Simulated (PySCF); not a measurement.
Screening by computed properties: pick the candidate that meets the target.

All species are isolated and taken at one optimised geometry, non-relativistic unless stated. Electronic properties by PySCF.

Dipoles, sizes and rotational constants follow the conformer. The torsions of the flexible species, by atom-mapped SMILES:
- `[CH3:1][S@:2](=[O:3])/[C:4]([F:5])=[CH:6]/[F:7]`: C1–S2–C4–F5 -70°
- `[CH2:1]=[CH:2]/[C:3](=[CH:4]/[C:5](=[O:6])[Cl:7])[O:8][CH3:9]`: C1–C2–C3–C4 173°, C3–C4–C5–O6 -23°, C2–C3–O8–C9 165°

The conformers of `C#C[Si@@H]1C[SiH2][C@H](F)C1` aren't listed.

Question: Wanted: HOMO–LUMO gap between 8.3 eV and 11 eV (wB97X-D/def2-SVPD) and lowest triplet excitation (Tamm–Dancoff) above 4 eV (TDA wB97X-D/def2-SVPD), at GFN2-xTB geometries. Which candidate meets both?
A. `O=[S@@](C)/C(F)=C/F`
B. `C=C/C(=C/C(=O)Cl)OC`
C. `[SiH3]c1pcpcp1`
D. `C#C[Si@@H]1C[SiH2][C@H](F)C1`

Answer: A. Computed values:
| species | HOMO–LUMO gap | lowest triplet excitation (Tamm–Dancoff) |
| --- | --- | --- |
| [SiH3]c1pcpcp1 | 8.11 eV | 2.79 eV |
| C=C/C(=C/C(=O)Cl)OC | 8.46 eV | 2.95 eV |
| O=[S@@](C)/C(F)=C/F | 10.50 eV | 4.55 eV |
| C#C[Si@@H]1C[SiH2][C@H](F)C1 | 11.34 eV | 5.16 eV |

Cost: 4 timed runs behind this (TDDFT wB97X-D/def2-SVPD; inputs of 11 to 17 atoms) needed 52 s to 1.9 min of wall time each, on one thread of Arm Neoverse N1 or Arm Neoverse V2 (where recorded). Some hosts were shared with other jobs.
